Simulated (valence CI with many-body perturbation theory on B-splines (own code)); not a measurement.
Bh CI: E2, E3, M1, M2 decay

Calculated by configuration interaction combined with many-body perturbation theory (CI+MBPT): five valence electrons over a frozen Dirac-Fock core [He], a basis of 9 s, 9 p, 8 d, 6 f, 3 g, 1 h functions for each j, with the one-electron correlation potential Σ1 (screened to all orders), the two-electron term Σ2, the three-electron term Σ3, Breit, model QED; selected single and double excitations, second order for the rest (own B-spline code, finite nucleus).

The last digits are not significant, and no measured levels were compared; by estimate large intervals hold to a few tenths of a per cent, small ones and those within an open d or f shell to about a per cent. Among the levels kept, up to 1500 cm⁻¹ of a level comes from second order outside the variational space, and about a tenth of that is noise between levels of different J, which matters for small intervals.

Lines 51 to 79 of 79 in falling wavelength, among levels below 2222.6 Ry, chosen from the decays that carry over 1 % of a level's rate. Wavelengths and rates use the calculated energies. Electric multipoles are in the length gauge, E1 and E2 with the static RPA response of the core. Weak lines are less certain than strong ones. Lines between different terms over intervals too small for the method are left out, as are lines whose strength nearly cancels. The highest levels of a list are the least certain.

Levels are named by their leading jj configuration (3d3/2^4 stands for four electrons in 3d with j = 3/2), which in mixed levels can hold well under half, so a name can repeat and another be missing. Letters in brackets count levels of one name in rising energy.

```tsv
λ vac (nm)	Upper	Lower	Type	A (s⁻¹)	Branch %
0.06065	(2s^2 2p1/2 2p3/2 3p3/2) J=5/2 [a]	(2s^2 2p1/2 2p3/2^2) J=3/2	E2	8.55e+12	8.3
0.06064	(2s^2 2p1/2 2p3/2 3p3/2) J=1/2 [a]	(2s^2 2p1/2 2p3/2^2) J=3/2	E2	7.59e+12	7.2
0.06063	(2s^2 2p1/2 2p3/2 3p3/2) J=3/2 [a]	(2s^2 2p1/2 2p3/2^2) J=3/2	E2	3.19e+12	3.0
0.06063	(2s^2 2p1/2 2p3/2 3p3/2) J=7/2	(2s^2 2p1/2 2p3/2^2) J=3/2	E2	1.08e+12	1.0
0.06038	(2s^2 2p1/2 2p3/2 3p3/2) J=1/2 [b]	(2s^2 2p1/2 2p3/2^2) J=5/2	E2	1.73e+13	13.3
0.06034	(2s^2 2p1/2 2p3/2 3p3/2) J=1/2 [b]	(2s^2 2p1/2 2p3/2^2) J=3/2	E2	9.69e+12	7.4
0.05869	(2s^2 2p1/2 2p3/2 3d5/2) J=9/2	(2s^2 2p1/2 2p3/2^2) J=5/2	M2	1.59e+12	44.4
0.05869	(2s^2 2p1/2 2p3/2 3d5/2) J=9/2	(2s^2 2p1/2 2p3/2^2) J=5/2	E3	1.07e+11	3.0
0.05868	(2s^2 2p1/2 2p3/2 3d5/2) J=7/2 [a]	(2s^2 2p1/2 2p3/2^2) J=3/2	M2	1.34e+12	1.5
0.04486	(2s^2 2p1/2^2 4p3/2) J=3/2	(2s^2 2p1/2^2 2p3/2) J=3/2	E2	5.33e+12	2.7
0.04420	(2s^2 2p1/2^2 4f7/2) J=7/2	(2s^2 2p1/2^2 2p3/2) J=3/2	E2	5.94e+13	4.0
0.04265	(2s^2 2p1/2 2p3/2 3p3/2) J=5/2 [a]	(2s^2 2p1/2^2 2p3/2) J=3/2	E2	2.51e+12	2.4
0.04265	(2s^2 2p1/2 2p3/2 3p3/2) J=5/2 [a]	(2s^2 2p1/2^2 2p3/2) J=3/2	M1	2.17e+12	2.1
0.04264	(2s^2 2p1/2 2p3/2 3p3/2) J=1/2 [a]	(2s^2 2p1/2^2 2p3/2) J=3/2	E2	5.85e+12	5.6
0.04264	(2s^2 2p1/2 2p3/2 3p3/2) J=1/2 [a]	(2s^2 2p1/2^2 2p3/2) J=3/2	M1	1.47e+12	1.4
0.04264	(2s^2 2p1/2 2p3/2 3p3/2) J=3/2 [a]	(2s^2 2p1/2^2 2p3/2) J=3/2	E2	1.15e+13	10.7
0.04264	(2s^2 2p1/2 2p3/2 3p3/2) J=7/2	(2s^2 2p1/2^2 2p3/2) J=3/2	E2	1.34e+13	12.4
0.04257	(2s^2 2p1/2 2p3/2 3p3/2) J=3/2 [b]	(2s^2 2p1/2^2 2p3/2) J=3/2	M1	2.19e+12	2.2
0.04257	(2s^2 2p1/2 2p3/2 3p3/2) J=3/2 [b]	(2s^2 2p1/2^2 2p3/2) J=3/2	E2	1.98e+12	2.0
0.04256	(2s^2 2p1/2 2p3/2 3p3/2) J=5/2 [b]	(2s^2 2p1/2^2 2p3/2) J=3/2	E2	1.12e+13	10.4
0.04250	(2s^2 2p1/2 2p3/2 3p3/2) J=1/2 [b]	(2s^2 2p1/2^2 2p3/2) J=3/2	E2	7.53e+12	5.8
0.04167	(2s^2 2p1/2 2p3/2 3d5/2) J=7/2 [a]	(2s^2 2p1/2^2 2p3/2) J=3/2	M2	1.03e+12	1.1
0.04165	(2s^2 2p1/2 2p3/2 3d5/2) J=9/2	(2s^2 2p1/2^2 2p3/2) J=3/2	E3	4.45e+11	12.5
0.04162	(2s 2p1/2^2 2p3/2 3d3/2) J=5/2 [a]	(2s^2 2p1/2^2 2p3/2) J=3/2	E2	6.12e+13	6.8
0.04161	(2s 2p1/2^2 2p3/2 3d3/2) J=7/2	(2s^2 2p1/2^2 2p3/2) J=3/2	E2	1.04e+14	21.6
0.04160	(2s 2p1/2^2 2p3/2 3d3/2) J=3/2 [a]	(2s^2 2p1/2^2 2p3/2) J=3/2	E2	2.17e+13	1.3
0.04140	(2s 2p1/2^2 2p3/2 3d3/2) J=3/2 [b]	(2s^2 2p1/2^2 2p3/2) J=3/2	E2	7.93e+13	4.1
0.04140	(2s 2p1/2^2 2p3/2 3d3/2) J=5/2 [b]	(2s^2 2p1/2^2 2p3/2) J=3/2	E2	5.23e+13	4.2
0.04137	(2s 2p1/2^2 2p3/2 3d3/2) J=1/2 [b]	(2s^2 2p1/2^2 2p3/2) J=3/2	E2	1.04e+14	5.1
```

Run time: the calculation behind this took 4.7 min of wall time on one thread of Intel Xeon Platinum 8259CL (Skylake/Cascade Lake). The host was shared, so the time is rough.
